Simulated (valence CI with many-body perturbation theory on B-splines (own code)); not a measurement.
**Sg66+ in three bases**

Calculated by relativistic CI+MBPT: four valence electrons over a frozen Dirac-Fock core [Kr], radial functions for each j: 7 s, 7 p, 8 d, 6 f, 4 g, 1 h, with the one-electron correlation potential Σ1 (screened to all orders), the two-electron term Σ2, the three-electron term Σ3, Breit, model QED; selected single and double excitations, second order for the rest, scaled by the run's own slope (own B-spline code, finite nucleus).

The last digits are not significant, and no measured levels were compared; by estimate large intervals hold to a few tenths of a per cent, small ones and those within an open d or f shell to about a per cent. The list stops below the first excitations out of the core. Only levels of the ground parity were solved; by the run's estimate the other parity begins above the list, which can be wrong where configurations are misplaced.

The reference run has the lowest level (4d3/2^4) J=0 and an ionisation energy of 4753.72 eV. Its largest variational space holds 14983 state functions.

Levels are named by their leading jj configuration (3d3/2^4 stands for four electrons in 3d with j = 3/2), which in mixed levels can hold well under half, so a name can repeat and another be missing.

Changed runs:
A. basis 6 s, 6 p, 5 d, 5 f, 1 g
B. basis 5 s, 5 p, 4 d, 4 f

Excitation energies of the reference run in cm⁻¹, and shifts in cm⁻¹:

```json
{"Level": "(4d3/2^3 4d5/2) J=1", "Reference": "920748", "A": "-267", "B": "-558"}
{"Level": "(4d3/2^3 4d5/2) J=4", "Reference": "986416", "A": "-25", "B": "+240"}
{"Level": "(4d3/2^3 4d5/2) J=2", "Reference": "1007260", "A": "-77", "B": "+486"}
{"Level": "(4d3/2^3 4d5/2) J=3", "Reference": "1021720", "A": "-57", "B": "+538"}
{"Level": "Ionisation energy (eV)", "Reference": "4753.72", "A": "-0.07", "B": "-0.16"}
```

Run times: 3 timed runs behind this took 32 to 45 s of wall time each, on one thread of Arm Neoverse V1. The hosts were shared with other jobs.
